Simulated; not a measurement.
Species: Tc16+. Configuration: [Ne] 3s2 3p4 3d9 4d2 (not the ground configuration).

Calculated with a radial shooting solver on a logarithmic mesh with Libxc functionals: scalar-relativistic Kohn-Sham, PBE, spin-polarised, spherical densities, finite nucleus; open shells are filled with parallel spins first (spin-orbit coupling, left out, can overturn this in heavy ions); Fermi nuclear charge, rms radius 4.4112 fm.

Energy parts (eV):
| part | energy |
|---|---|
| total | -112784.884 |
| kinetic | 116557.519 |
| electron-nucleus | -259544.805 |
| Hartree | 33257.587 |
| exchange-correlation | -3055.185 |

Orbitals (lengths in bohr, moments of r in powers of bohr; r(90%) holds 90 % of the orbital's charge):
| orbital | occ. | eigenvalue (eV) | <r^2> | r(90%) | <r^4> |
|---|---|---|---|---|---|
| 1s up | 1 | -21364.15 | 0.001586 | 0.0614 | 6.511e-06 |
| 1s down | 1 | -21361.51 | 0.001585 | 0.0614 | 6.509e-06 |
| 2s up | 1 | -3449.200 | 0.02625 | 0.231 | 0.001184 |
| 2s down | 1 | -3444.846 | 0.02622 | 0.230 | 0.001180 |
| 2p up | 3 | -3140.164 | 0.02062 | 0.212 | 0.0008442 |
| 2p down | 3 | -3135.470 | 0.02060 | 0.211 | 0.0008418 |
| 3s up | 1 | -948.1007 | 0.1842 | 0.589 | 0.05128 |
| 3s down | 1 | -938.9928 | 0.1846 | 0.590 | 0.05152 |
| 3p up | 3 | -845.7475 | 0.1839 | 0.597 | 0.05332 |
| 3p down | 1 | -836.5164 | 0.1844 | 0.598 | 0.05363 |
| 3d up | 5 | -683.5876 | 0.1629 | 0.582 | 0.04765 |
| 3d down | 4 | -674.6215 | 0.1632 | 0.583 | 0.04791 |
| 4s up | 0 | -404.4425 | 0.8306 | 1.22 | 0.9605 |
| 4s down | 0 | -396.5227 | 0.8296 | 1.22 | 0.9589 |
| 4p up | 0 | -368.2984 | 0.8900 | 1.27 | 1.117 |
| 4p down | 0 | -360.3176 | 0.8890 | 1.27 | 1.116 |
| 4d up | 2 | -312.7211 | 0.9731 | 1.34 | 1.382 |
| 4d down | 0 | -304.8809 | 0.9716 | 1.34 | 1.381 |
| 4f up | 0 | -258.2537 | 0.9647 | 1.37 | 1.435 |
| 4f down | 0 | -250.4485 | 0.9657 | 1.37 | 1.443 |
| 5d up | 0 | -183.1942 | 3.061 | 2.32 | 12.85 |

The highest occupied level is 4d up at -312.72 eV. The configuration is held as typed, so some empty levels lie below it. The spin density at the nucleus is -5.885 e/bohr^3 (1s -7.452, 2s -3.035, 3s 4.603). Spin moment in Bohr magnetons: 5.

The calculation behind this needed 0.18 s on one thread (processor not recorded).
